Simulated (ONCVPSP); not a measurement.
# Building the ONCV potential for astatine (PBE, scalar-relativistic).

ONCVPSP 4.0.1 was run on this input:

```
# ATOM AND REFERENCE CONFIGURATION
# atsym  z   nc   nv     iexc    psfile
  At 85.00   13    2        4      upf
#
#   n    l    f
    1    0    2.00
    2    0    2.00
    2    1    6.00
    3    0    2.00
    3    1    6.00
    3    2   10.00
    4    0    2.00
    4    1    6.00
    4    2   10.00
    4    3   14.00
    5    0    2.00
    5    1    6.00
    5    2   10.00
    6    0    2.00
    6    1    4.50
#
# PSEUDOPOTENTIAL AND OPTIMIZATION
# lmax
    1
#
#   l,   rc,      ep,       ncon, nbas, qcut
    0    1.50    0.00    3    8    5.10
    1    2.10    0.00    3    5    4.70
#
# LOCAL POTENTIAL
# lloc, lpopt,  rc(5),   dvloc0
    4    1    1.15    2.00
#
# VANDERBILT-KLEINMAN-BYLANDER PROJECTORs
# l, nproj, debl
    0    1    2.10
    1    2    2.50
#
# MODEL CORE CHARGE
# icmod, fcfact, rcfact
    3    5.75    1.00
#
# LOG DERIVATIVE ANALYSIS
# epsh1, epsh2, depsh
   -2.00    5.00    0.02
#
# OUTPUT GRID
# rlmax, drl
    6.00    0.01
#
# TEST CONFIGURATIONS
# ncnf
    4
# nvcnf
#   n    l    f
    2
    6    0    2.00
    6    1    5.00
#
    2
    6    0    2.00
    6    1    4.00
#
    2
    6    0    2.00
    6    1    3.00
#
    2
    6    0    2.00
    6    1    2.00
#
```

Command:

```bash
oncvpsp.x < At.dat > At.out
```

The program printed (shortened: citation, most of the input echo, consistency checks and plot data are left out):

```
ONCVPSP  (Optimized Norm-Conservinng Vanderbilt PSeudopotential)
scalar-relativistic version 4.0.1

test_data: must have ncon+3 <= nbas <= ncon+5, l=   1
 for nproj=2
ERROR: test_data found   1 ERROR; stopping
```

The run stopped because the input breaks a rule of the program on the basis size: nbas must lie between ncon + 3 and ncon + 5.

The run took about 0.01 s on one core of a shared server CPU.
